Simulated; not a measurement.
The gradient vanishes at this geometry of C3H2Si (point group C∞v).

```xyz
6

C     -0.8342    -0.1344    -0.1981
C      0.4598     0.0740     0.1091
Si     2.0113     0.3243     0.4782
C     -2.0151    -0.3246    -0.4784
H      3.4218     0.5509     0.8119
H     -3.0436    -0.4903    -0.7225
```
Charge 0, spin multiplicity 1.

**Question.** A frequency calculation with PBE/def2-TZVP, restricted follows. What does it show?

**Answer.** Saddle of order 2, 506i, 506i cm⁻¹. Vibrational wavenumbers (cm⁻¹): 506i, 506i, 202, 202, 492, 492 (the lowest ones). The lowest imaginary mode moves mainly H5. Stepping along it and relaxing lowers the energy by 0.56 eV: the bonds are kept (that point against this one: C–Si 1.69 against 1.61 Å; H–Si 1.51 against 1.47 Å; sorted bond angles differing by up to 74°), and the point group is then Cs (minimum).
